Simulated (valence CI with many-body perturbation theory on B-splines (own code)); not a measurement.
## Ds5+: electric-dipole lines

Method: configuration interaction combined with many-body perturbation theory (CI+MBPT): five valence electrons over a frozen Dirac-Fock core [Rn] 5f14, a basis of 7 s, 7 p, 8 d, 6 f, 4 g, 1 h functions for each j, with the one-electron correlation potential Σ1 (screened to all orders), the two-electron term Σ2, the three-electron term Σ3, Breit, model QED; selected single and double excitations, second order for the rest, scaled by the run's own slope (own B-spline code, finite nucleus).

No measured levels were compared; by estimate terms of the open shell hold to 2 to 4 % of their energy, and close levels can change places; different configurations can be misplaced against each other by 1,000 to 8,000 cm⁻¹. Among the levels kept, up to 1800 cm⁻¹ of a level comes from second order outside the variational space, and about a tenth of that is noise between levels of different J, which matters for small intervals.

Lines 51 to 100 of 556 in falling wavelength, among levels below 211140 cm⁻¹, chosen from the strongest by gf and those to the six lowest levels. Wavelengths and rates use the calculated energies, so an error of 2000 cm⁻¹ moves a line at 1307 Å by 2.6 % and its rate by three times that or more. Electric multipoles are in the length gauge, E1 and E2 with the static RPA response of the core. Weak lines are less certain than strong ones. Lines between different terms over intervals too small for the method are left out, as are lines whose strength nearly cancels. Where a level lies close to another of its J and parity, the split of strength between their lines is uncertain. The highest levels of a list are the least certain.

Levels are named by their leading jj configuration (3d3/2^4 stands for four electrons in 3d with j = 3/2), which in mixed levels can hold well under half, so a name can repeat and another be missing. Letters in brackets count levels of one name in rising energy.

```tsv
λ vac (Å)	Upper	Lower	A (s⁻¹)	log gf	Branch %
1307	(6d3/2^2 6d5/2^2 7p1/2) J=9/2 [d]	(6d3/2 6d5/2^3 7s) J=7/2 [a]	5.52e+07	-0.85	1.9
1305	(6d3/2^2 6d5/2^2 7p1/2) J=7/2 [a]	(6d3/2^3 6d5/2 7s) J=7/2 [b]	7.94e+07	-0.79	4.3
1305	(6d3/2 6d5/2^3 7p1/2) J=13/2	(6d3/2 6d5/2^3 7s) J=11/2 [b]	3.60e+08	0.11	15.0
1304	(6d3/2^2 6d5/2^2 7p1/2) J=5/2 [f]	(6d3/2^2 6d5/2^2 7s) J=5/2 [e]	7.56e+07	-0.94	5.9
1304	(6d3/2^2 6d5/2 7s 7p1/2) J=7/2 [b]	(6d3/2^2 6d5/2 7s^2) J=5/2 [a]	5.44e+07	-0.95	2.6
1303	(6d3/2^2 6d5/2^2 7p1/2) J=5/2 [f]	(6d3/2^2 6d5/2^2 7s) J=3/2 [d]	8.59e+07	-0.88	6.7
1303	(6d3/2^2 6d5/2 7s 7p1/2) J=9/2 [b]	(6d3/2^2 6d5/2 7s^2) J=9/2	5.94e+07	-0.82	0.7
1303	(6d3/2 6d5/2^3 7p1/2) J=7/2 [b]	(6d3/2 6d5/2^3 7s) J=7/2 [b]	9.87e+07	-0.70	3.0
1297	(6d3/2^2 6d5/2^2 7p1/2) J=9/2 [b]	(6d3/2^2 6d5/2^2 7s) J=9/2 [b]	1.07e+08	-0.57	4.6
1297	(6d3/2 6d5/2^3 7p1/2) J=7/2 [b]	(6d3/2 6d5/2^3 7s) J=5/2 [a]	1.41e+08	-0.54	4.3
1296	(6d3/2 6d5/2^3 7p1/2) J=11/2 [b]	(6d3/2 6d5/2^3 7s) J=11/2 [b]	9.09e+07	-0.56	2.7
1294	(6d3/2 6d5/2^3 7p1/2) J=9/2 [c]	(6d3/2 6d5/2^3 7s) J=9/2 [a]	6.13e+07	-0.81	2.2
1293	(6d3/2^3 6d5/2 7p3/2) J=5/2 [b]	(6d3/2 6d5/2^3 7s) J=7/2 [c]	1.05e+08	-0.80	1.4
1293	(6d3/2^2 6d5/2^2 7p1/2) J=7/2 [d]	(6d3/2^2 6d5/2^2 7s) J=7/2 [c]	9.62e+07	-0.71	2.8
1291	(6d3/2^2 6d5/2^2 7p1/2) J=3/2 [a]	(6d3/2^2 6d5/2^2 7s) J=5/2 [a]	2.22e+08	-0.65	17.8
1289	(6d3/2 6d5/2^3 7p1/2) J=7/2 [d]	(6d3/2 6d5/2^3 7s) J=7/2 [d]	1.43e+08	-0.54	3.8
1286	(6d3/2^2 6d5/2^2 7p1/2) J=1/2 [a]	(6d3/2^2 6d5/2^2 7s) J=1/2 [a]	4.22e+08	-0.68	24.8
1285	(6d3/2 6d5/2^3 7p1/2) J=7/2 [d]	(6d3/2^2 6d5/2 7s^2) J=9/2	1.19e+08	-0.63	3.1
1285	(6d3/2^2 6d5/2^2 7p1/2) J=7/2 [b]	(6d3/2^2 6d5/2^2 7s) J=7/2 [a]	9.39e+07	-0.73	3.6
1282	(6d3/2^2 6d5/2^2 7p1/2) J=3/2 [c]	(6d3/2^2 6d5/2^2 7s) J=5/2 [d]	1.21e+08	-0.92	4.9
1282	(6d3/2 6d5/2^3 7p1/2) J=9/2 [a]	(6d3/2^2 6d5/2^2 7s) J=9/2 [e]	1.11e+08	-0.57	7.0
1281	(6d3/2^2 6d5/2^2 7p1/2) J=1/2 [b]	(6d3/2^2 6d5/2^2 7s) J=3/2 [b]	2.12e+08	-0.98	7.2
1280	(6d3/2^2 6d5/2^2 7p1/2) J=5/2 [c]	(6d3/2^2 6d5/2^2 7s) J=5/2 [c]	7.19e+07	-0.98	2.1
1277	(6d3/2 6d5/2^3 7p1/2) J=5/2 [b]	(6d3/2 6d5/2^3 7s) J=3/2 [b]	1.32e+08	-0.71	5.2
1275	(6d3/2^3 6d5/2 7p3/2) J=1/2 [b]	(6d3/2 6d5/2^3 7s) J=1/2 [b]	2.21e+08	-0.97	3.4
1274	(6d3/2^2 6d5/2^2 7p1/2) J=9/2 [a]	(6d3/2^2 6d5/2^2 7s) J=11/2 [a]	7.24e+07	-0.75	4.9
1273	(6d3/2^2 6d5/2^2 7p1/2) J=7/2 [d]	(6d3/2^2 6d5/2^2 7s) J=9/2 [c]	2.69e+08	-0.28	8.0
1273	(6d3/2^2 6d5/2^2 7p1/2) J=5/2 [a]	(6d3/2^2 6d5/2^2 7s) J=5/2 [a]	8.28e+07	-0.92	6.1
1273	(6d3/2^2 6d5/2^2 7p1/2) J=11/2 [a]	(6d3/2^2 6d5/2^2 7s) J=13/2	8.31e+07	-0.62	5.9
1268	(6d3/2^2 6d5/2^2 7p1/2) J=3/2 [d]	(6d3/2^2 6d5/2^2 7s) J=5/2 [f]	1.40e+08	-0.87	4.0
1267	(6d3/2 6d5/2^3 7p1/2) J=7/2 [c]	(6d3/2 6d5/2^3 7s) J=7/2 [c]	7.24e+07	-0.86	1.4
1267	(6d3/2^3 6d5/2 7p1/2) J=9/2	(6d3/2^2 6d5/2^3) J=7/2 [b]	1.87e+08	-0.35	23.2
1264	(6d3/2^2 6d5/2^2 7p1/2) J=11/2 [b]	(6d3/2^2 6d5/2^2 7s) J=11/2 [b]	2.20e+08	-0.20	5.1
1264	(6d3/2 6d5/2^3 7p1/2) J=9/2 [a]	(6d3/2 6d5/2^3 7s) J=11/2 [a]	1.02e+08	-0.61	6.4
1262	(6d3/2 6d5/2^3 7p1/2) J=11/2 [a]	(6d3/2 6d5/2^3 7s) J=13/2	4.59e+07	-0.88	2.9
1262	(6d3/2^3 6d5/2 7p1/2) J=7/2 [a]	(6d3/2^2 6d5/2^3) J=7/2 [b]	1.02e+08	-0.71	10.0
1261	(6d3/2^2 6d5/2^2 7p1/2) J=3/2 [f]	(6d3/2^2 6d5/2^2 7s) J=5/2 [g]	3.14e+08	-0.52	7.5
1261	(6d3/2 6d5/2^3 7p1/2) J=7/2 [d]	(6d3/2^2 6d5/2 7s^2) J=7/2	5.46e+07	-0.98	1.4
1260	(6d3/2^3 6d5/2 7p3/2) J=5/2 [d]	(6d3/2 6d5/2^3 7s) J=7/2 [d]	8.62e+07	-0.91	1.0
1260	(6d3/2 6d5/2^3 7p1/2) J=7/2 [a]	(6d3/2^2 6d5/2^2 7s) J=9/2 [e]	1.90e+08	-0.44	6.9
1259	(6d3/2^3 6d5/2 7p1/2) J=9/2	(6d3/2^3 6d5/2 7s) J=9/2	1.67e+08	-0.40	20.8
1259	(6d3/2^2 6d5/2^2 7p1/2) J=11/2 [a]	(6d3/2 6d5/2^4) J=11/2	1.00e+08	-0.54	7.0
1258	(6d3/2 6d5/2^3 7p1/2) J=9/2 [b]	(6d3/2 6d5/2^3 7s) J=7/2 [b]	1.28e+08	-0.52	4.6
1257	(6d3/2 6d5/2^3 7p1/2) J=5/2 [a]	(6d3/2 6d5/2^3 7s) J=7/2 [a]	2.20e+08	-0.51	7.2
1255	(6d3/2^3 6d5/2 7p1/2) J=7/2 [a]	(6d3/2^3 6d5/2 7s) J=9/2	1.00e+08	-0.72	9.8
1250	(6d3/2^2 6d5/2 7s 7p1/2) J=3/2 [a]	(6d3/2^2 6d5/2 7s^2) J=5/2 [a]	1.11e+08	-0.98	2.6
1249	(6d3/2^3 6d5/2 7p1/2) J=5/2 [a]	(6d3/2^3 6d5/2 7s) J=7/2 [a]	1.20e+08	-0.77	13.2
1248	(6d3/2^2 6d5/2^2 7p1/2) J=5/2 [g]	(6d3/2^2 6d5/2^2 7s) J=5/2 [g]	1.17e+08	-0.79	2.3
1246	(6d3/2^2 6d5/2^2 7p1/2) J=5/2 [d]	(6d3/2^2 6d5/2^2 7s) J=5/2 [d]	1.48e+08	-0.69	8.1
1244	(6d3/2^2 6d5/2 7s 7p1/2) J=5/2 [c]	(6d3/2 6d5/2^3 7s) J=5/2 [b]	8.81e+07	-0.91	2.1
```

(1) How does gf follow from A for the line at 1250 Å?

Answers

(1) gf = 1.4992 × (2J+1)_upper × A / σ², with σ = 79982 cm⁻¹ and 2J+1 = 4: gf = 0.104.

Timing: the calculation behind this took 16 min of wall time on one thread of Intel Xeon at 2.3 GHz. The host was shared with other jobs.
